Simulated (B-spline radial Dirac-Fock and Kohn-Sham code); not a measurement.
ΔSCF core binding energies without Breit or QED terms, calculated with a radial B-spline solver.

A sound run for neutral curium, [Rn] 5f7 6d1 7s2: The ground state converged in 12 iterations, with total energy -31324.48384 Ha, virial ratio 1.79877 and highest orbital energy -4.81 eV. ΔSCF binding energies: K (1s) 129094.1 eV, L3 (2p3/2) 19045.6 eV, M5 (3d5/2) 4027.3 eV.

A second run, with one unsound setting: The ground state had not converged after 52 iterations, with total energy -31324.29852 Ha, virial ratio 1.79889 and highest orbital energy -0.94 eV. ΔSCF binding energies: K (1s) 129094.1 eV, L3 (2p3/2) 19045.7 eV, M5 (3d5/2) 4027.4 eV (not all states converged, so these are not final).

```
iter   energy (Ha)        error
   1   -31302.40812219  4.37e+00
   2   -31315.38686183  6.44e-01
   3   -31316.04026042  6.27e-01
   4   -31316.64889958  6.09e-01
   5   -31317.21565963  5.90e-01
   6   -31317.74324932  5.71e-01
   7   -31318.23421495  5.50e-01
   8   -31318.69094908  5.30e-01
   9   -31319.11569890  5.10e-01
  17   -31321.58998608  3.53e-01
  25   -31322.94316411  2.50e-01
  33   -31323.66852611  1.80e-01
  41   -31324.05109967  1.26e-01
  49   -31324.25116686  8.75e-02
  52   -31324.29851797  7.62e-02
```

Task: Which fault fits the second run best?
A. damping too heavy
B. functional not served
C. nuclear radius in wrong units
D. mesh too coarse

Result: A. The input had damp = 0.97; ndamp = 100: damp is so close to 1 that the orbitals hardly move in each step.
